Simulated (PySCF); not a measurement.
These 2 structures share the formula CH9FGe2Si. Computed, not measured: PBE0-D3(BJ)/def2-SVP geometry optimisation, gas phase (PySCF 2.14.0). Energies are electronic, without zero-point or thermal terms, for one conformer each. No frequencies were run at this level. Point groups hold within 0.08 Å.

**Question.** Order them by energy at this level, lowest first, and give relative energies in kcal/mol.
A. `[F:1][CH2:2][GeH2:3][GeH2:4][SiH3:5]` with F1–C2–Ge3–Ge4 -42°, C2–Ge3–Ge4–Si5 -45°
B. `[CH3:1][SiH2:2][GeH2:3][GeH2:4][F:5]` with C1–Si2–Ge3–Ge4 56°, Si2–Ge3–Ge4–F5 -17°

**Answer.** B (0.0), A (39.4).

As drawn, the lower has an Si–C bond, which the higher lacks.

```tsv
SMILES	E (Eh)	E rel (kcal/mol)	dipole (D)	point group	A, B, C (MHz)
C[SiH2][GeH2][GeH2][F]	-4585.40758	0.0	1.28	C1	1982, 1027, 726.7
F[CH2][GeH2][GeH2][SiH3]	-4585.34479	39.4	1.39	C1	1919, 998.4, 786.2
```

Run times: of two timed runs behind this (PBE0-D3(BJ)/def2-SVP geometry optimisation; inputs of 14 atoms), the shorter took 4.5 min of wall time and the longer 6.3 min, on one thread of Arm Neoverse N1 (where recorded). Some hosts were shared, so the times are rough.
